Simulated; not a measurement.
Bonds to the group Y in Y-Sb(OH)2. Isolated molecules, 0 K electronic values unless said otherwise. Each species was relaxed from one start; no search for lower structures was made at this level. In the def2 sets, heavy atoms carry core potentials. Strings in code marks are SMILES.

A: Y = ethyl (`C[CH2][Sb]([OH])[OH]`)
B: Y = methyl
C: Y = isopropyl (`C[CH](C)[Sb]([OH])[OH]`)
D: Y = n-butyl

Question: Put the candidates in order of vertical ionisation energy (Delta-SCF), lowest first, for PBE-D3(BJ)/def2-TZVP // B3LYP-D3(BJ)/def2-SVP.

Answer: C (8.53 eV), D (8.63 eV), A (8.82 eV), B (9.18 eV)
